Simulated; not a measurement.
O III, 6 electrons, occupied as [He] 2s1.5 2p2.5 (fractional occupations, a model configuration).

Method: Dirac Kohn-Sham, exchange-only LDA, spin-unpolarised, spherical densities, finite nucleus; open shells fill j = l - 1/2 first; Fermi nuclear charge, rms radius 2.6991 fm; computed with a radial shooting solver on a logarithmic mesh with Libxc functionals.

Energy parts (hartree):
| part | energy |
|---|---|
| total | -71.97642 |
| kinetic | 72.09087 |
| electron-nucleus | -164.41433 |
| Hartree | 26.65965 |
| exchange | -6.31260 |

Orbitals (lengths in bohr, moments of r in powers of bohr; r(max) is where P^2 peaks; r(90%) holds 90 % of the orbital's charge):
| orbital | occ. | eigenvalue (hartree) | <r^2> | r(max) | r(90%) | <1/r> | small-component weight |
|---|---|---|---|---|---|---|---|
| 1s1/2 | 2 | -20.25169 | 0.05431 | 0.1298 | 0.359 | 7.597 | 7.67e-04 |
| 2s1/2 | 1.5 | -2.06672 | 1.286 | 0.8366 | 1.63 | 1.401 | 1.03e-04 |
| 2p1/2 | 2 | -1.52738 | 1.275 | 0.7411 | 1.69 | 1.303 | 9.12e-05 |
| 2p3/2 | 0.5 | -1.52547 | 1.278 | 0.7420 | 1.69 | 1.301 | 9.11e-05 |
| 3s1/2 | 0 | -0.49794 | 11.67 | 2.826 | 4.73 | 0.4378 | 2.19e-05 |
| 3p1/2 | 0 | -0.38853 | 14.72 | 3.123 | 5.37 | 0.3872 | 1.81e-05 |
| 3p3/2 | 0 | -0.38827 | 14.74 | 3.125 | 5.37 | 0.3868 | 1.81e-05 |

The highest occupied level is 2p3/2 at -41.510 eV. Summed over all electrons, <r^2> = 5.227 bohr^2, which gives a Langevin (diamagnetic) susceptibility term of -4.14 x 10^-6 cm^3/mol. The electron density at the nucleus is 315.6 e/bohr^3. The density falls to 0.001 e/bohr^3 at r = 2.61 bohr.

The calculation behind this took 0.06 s on one thread (processor not recorded).
